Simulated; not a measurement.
Ac XLVIII, configuration [Kr] 4d6.

Method: scalar-relativistic Kohn-Sham, PBE, spin-polarised, spherical densities, finite nucleus; open shells are filled with parallel spins first (spin-orbit coupling, left out, can overturn this in heavy ions); Fermi nuclear charge, rms radius 5.6697 fm; computed with a radial shooting solver on a logarithmic mesh with Libxc functionals.

Energy parts (eV):
part                       energy
total                  -658092.72
kinetic                 769469.36
electron-nucleus      -1557747.08
Hartree                 139761.58
exchange-correlation     -9576.58

Orbitals (lengths in bohr, moments of r in powers of bohr; <r^-3> diverges for s and p1/2):
orbital  occ.  eigenvalue (eV)  <r^-3>      <r^2>  <1/r>       <r^4>
1s up       1        -109261.1       -  0.0002873  115.7   2.334e-07
1s down     1        -109261.0       -  0.0002873  115.7   2.334e-07
2s up       1        -22027.70       -   0.004308  27.25  0.00003242
2s down     1        -22022.07       -   0.004308  27.26  0.00003242
2p up       3        -18872.74   41310   0.003788  23.16  0.00002858
2p down     3        -18867.97   41330   0.003787  23.16  0.00002857
3s up       1        -7145.123       -    0.02713  10.17    0.001102
3s down     1        -7142.366       -    0.02711  10.17    0.001100
3p up       3        -6256.473   10130    0.02855  9.014    0.001263
3p down     3        -6253.392   10130    0.02851  9.016    0.001259
3d up       5        -5461.876    1160    0.02353  8.390   0.0009502
3d down     5        -5457.163    1160    0.02352  8.389   0.0009482
4s up       1        -3204.448       -     0.1103  4.813     0.01694
4s down     1        -3191.184       -     0.1104  4.811     0.01698
4p up       3        -2882.480    3269     0.1215  4.367     0.02079
4p down     3        -2869.491    3262     0.1217  4.362     0.02087
4d up       5        -2568.400   365.9     0.1219  4.064     0.02169
4d down     1        -2555.359   365.5     0.1222  4.061     0.02181
5s up       0        -1800.223       -     0.3294  2.727      0.1450
5s down     0        -1794.385       -     0.3306  2.720      0.1460
5p up       0        -1656.947    1389     0.3639  2.522      0.1779
5p down     0        -1651.535    1383     0.3652  2.516      0.1792

The highest occupied level is 4d down at -2555.4 eV. The electron density at the nucleus is 5.309e+06 e/bohr^3 (large components only). Spin moment in Bohr magnetons: 4.

Run time: the run behind this took 0.19 s of wall time on one thread (processor not recorded).
